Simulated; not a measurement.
Reactions of H4O3STi, SMILES `[OH][Ti]([OH])([OH])[SH]`.

Program: an electronic-structure code. Geometries: PBE0-D4/def2-TZVP. ΔE: electronic, gas phase. CCSD(T)/CBS is the MP2 limit (def2-TZVPP, def2-QZVPP) plus CCSD(T) − MP2 in def2-TZVPP, frozen cores. Functionals use def2-TZVPP. For Se, Ti outer-core shells are correlated without core-valence functions, which leaves a few kJ/mol of doubt a bond. Scalar relativity is left out up to krypton. Each species was taken in one conformer, which may not be the lowest.

| reaction | HF/CBS(def2) (eV) | ωB97X-V (eV) |
| --- | --- | --- |
| `[OH][Ti]([OH])([OH])[SH]` + `CC1=CC(C)=[O+][B-](Cl)(Cl)O1` → `CC1=CC(C)=[O+][Ti-]([OH])([OH])([OH])[O]1` + `SB(Cl)Cl` | 0.27 | 0.33 |
| `[OH][Ti]([OH])([OH])[SH]` + `CCC(C)CS` → `[OH][Ti]([OH])([SH])[SH]` + `CCC(C)CO` | 0.65 | 0.66 |
| `[OH][Ti]([OH])([OH])[SH]` + `CC1=CC(C(F)(F)F)=[O+][Ti-]([OH])([F])([Cl])[O]1` → `CC1=CC(C(F)(F)F)=[O+][Ti-]([OH])([OH])([OH])[O]1` + `[OH][Ti]([F])([SH])[Cl]` | 0.04 | 0.00 |
| `[OH][Ti]([OH])([OH])[SH]` + `O=C(O)O[SiH3]` → `[OH][Ti]([OH])([OH])[OH]` + `O=C(S)O[SiH3]` | 0.13 | 0.01 |
| `[OH][Ti]([OH])([OH])[SH]` + `CNC[SeH]` → `[OH][Ti]([OH])([OH])[SeH]` + `CNCS` | -0.06 | -0.03 |
| `[OH][Ti]([OH])([OH])[SH]` + `CC(C)BN` → `[NH2][Ti]([OH])([OH])[OH]` + `CC(C)BS` | 0.77 | 0.74 |

Task: Give the CCSD(T)/CBS values in the same order. (Estimate.)

Result: The calculation gave: 0.24, 0.62, -0.03, -0.01, -0.05, 0.73 eV.

Largest T1 diagnostic: 0.026, for `[OH][Ti]([OH])([SH])[SH]`, so its coupled-cluster energy is less sure.

Wall-clock times of runs on species here (5 to 21 atoms): PBE0-D4/def2-TZVPP single point (19 runs), 1.6 to 12 s each on 2 to 11 threads, plus one NVIDIA H100 GPU for 6 of the runs; PBE0-D4/def2-TZVP vibrational analysis (11 runs), 34 s to 3.7 min each on 2 to 4 threads. They ran on various AMD EPYC, Arm Neoverse and Intel Xeon processors (where recorded). Some hosts and some GPUs were shared with other jobs. The program was a development build.
